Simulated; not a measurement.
Results of a calculation; reference values are marked as such.
Cf4+, 94 electrons, occupied as [Rn] 5f8.

Level of theory: Dirac Kohn-Sham, PBE, spin-unpolarised, spherical densities, point nucleus; open shells are shared between the two j in proportion to 2j + 1 (a radial shooting solver on a logarithmic mesh with Libxc functionals).

Energy parts (eV):
| part | energy |
|---|---|
| total | -900861.86 |
| kinetic | 1150876.80 |
| electron-nucleus | -2365458.89 |
| Hartree | 328365.05 |
| exchange-correlation | -14644.82 |

Orbitals (lengths in bohr, moments of r in powers of bohr; <r^-3> diverges for s and p1/2):
orbital     occ.  eigenvalue (eV)       <r^4>  <r^-3>      <r^2>      <r>
1s1/2          2        -135500.6   1.380e-07       -  0.0002170  0.01237
2s1/2          2        -25968.60  0.00001812       -   0.003165  0.05106
2p1/2          2        -25078.06  0.00001017       -   0.002151  0.04099
2p3/2          4        -19804.84  0.00002158   44560   0.003310  0.05209
3s1/2          2        -6719.517   0.0006438       -    0.02055   0.1334
3p1/2          2        -6317.343   0.0005405       -    0.01835   0.1249
3p3/2          4        -5081.986   0.0009326   11370    0.02440   0.1448
3d3/2          4        -4466.810   0.0005802    2036    0.01816   0.1244
3d5/2          6        -4226.253   0.0006751    1506    0.01975   0.1301
4s1/2          2        -1807.937     0.01266       -    0.09404   0.2884
4p1/2          2        -1623.910     0.01270       -    0.09314   0.2858
4p3/2          4        -1291.629     0.02065    3107     0.1192   0.3240
4d3/2          4        -1005.621     0.02086   529.6     0.1167   0.3182
4d5/2          6        -946.0915     0.02373   380.3     0.1247   0.3293
4f5/2          6        -569.3607     0.02273   97.60     0.1141   0.3131
4f7/2          8        -553.0437     0.02416   90.53     0.1179   0.3184
5s1/2          2        -447.9274      0.2104       -     0.3881   0.5891
5p1/2          2        -373.2470      0.2454       -     0.4157   0.6083
5p3/2          4        -288.6145      0.4020   787.9     0.5317   0.6883
5d3/2          4        -180.2790      0.6247   114.8     0.6464   0.7547
5d5/2          6        -167.6347      0.7207   81.01     0.6936   0.7818
5f5/2    3.42857         -49.5951       3.477   11.61      1.363    1.070
5f7/2    4.57143         -47.7440       3.854   10.52      1.431    1.096
6s1/2          2         -99.6196       4.605       -      1.803    1.272
6p1/2          2         -76.7009       6.911       -      2.185    1.397
6p3/2          4         -61.8344       12.23   133.0      2.908    1.613

The highest occupied level is 5f7/2 at -47.744 eV. For comparison, the ionisation energy in NIST's Atomic Spectra Database is 52 eV (theoretical). In exact Kohn-Sham theory the highest level is minus the ionisation energy, but local and semilocal functionals leave it too shallow, through self-interaction and a potential that decays too fast; potentials with the right tail come closer. The density falls to 0.001 e/bohr^3 at r = 3.24 bohr. Summed over all electrons, <r^2> = 45.39 bohr^2, which gives a Langevin (diamagnetic) susceptibility term of -35.9 x 10^-6 cm^3/mol.

Beside tabulated values, note that spin-unpolarised runs miss the spin-polarisation part of the exchange energy of open shells.

Cost: the calculation behind this needed 0.28 s of wall time on one thread (processor not recorded).
